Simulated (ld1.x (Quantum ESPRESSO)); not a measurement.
Ta: TM semilocal pseudisation with PBE, scalar-relativistic reference atom.

ld1.x (Quantum ESPRESSO) 7.5 input, shortened:

```
&input
   title='Ta', zed=73., rel=1, dft='PBE', iswitch=3,
   config='[Xe] 4f14 5d3 6s1 6p0'
 /
 &inputp
   pseudotype=1, tm=.true., lloc=3,
   nlcc=.true., new_core_ps=.true., rcore=0.80
 /
4
5S  1  0   2.00   0.00  1.35  1.35  0.0
5P  2  1   6.00   0.00  1.52  1.52  0.0
5D  3  2   3.00   0.00  2.75  2.75  0.0
4F  4  3  14.00   0.00  0.85  0.85  0.0
 &test
   configts(1)='4f14 5s2 5p6 5d3 6s1 6p0'
 /
```

Occupied shells without a wave of their own: 6s. They enter only through the test configuration that unscreens the potential, and ld1.x also counts them in the model core charge.

(1) Tests: 4f14 5s2 5p6 5d3 6s2 6p0; 4f14 5s2 5p6 5d3 6s0 6p0; 4f14 5s2 5p6 5d2 6s0 6p0; 4f14 5s2 5p6 5d3 6s0 6p2; 4f14 5s1 5p6 5d3 6s2 6p0; 4f14 5s2 5p6 5d3.5 6s1.5 6p0; 4f14 5s2 5p6 5d2 6s2 6p0. Which has the largest error in its energy relative to the reference configuration, and how large is it?

Answers

(1) 4f14 5s2 5p6 5d2 6s0 6p0, with -736 meV (all-electron minus pseudo) on +38.58 eV.

A Bessel basis up to 400 Ry misses an occupied level by 0.08 Ry, so cutoffs and ghosts were not judged. The potential misses its own reference levels by up to 0.3 eV. ld1.x takes every shell without a wave as core, so the model core holds the 6s electrons as well and exchange and correlation see them twice. This cancels in the reference configuration, but the file is broken for other ones, and its errors say nothing about a proper core correction.

The calculation behind this took 2.1 s of wall time on one thread (processor not recorded).
